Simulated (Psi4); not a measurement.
Re, multiplicity 10 (another spin typed on purpose, not the ground state) (core potentials on Re).

Psi4 was given this input:
```
memory 2 GB

molecule {
0 10
  Re    0.00000000    0.00000000    0.00000000
}

set basis def2-svp
set reference uks

energy('pbe0')
print_variables()
```

Task: What does this run give for the total energy and the number of basis functions?

Result: 
The total energy is -76.3713 hartree (with core potentials) and the number of basis functions comes out as 32.

The energy belongs to a highly excited state, not the ground state, which is a sextet. Nine unpaired electrons are more than the seven valence electrons of Re can give, so the 5p semicore shell is opened too.
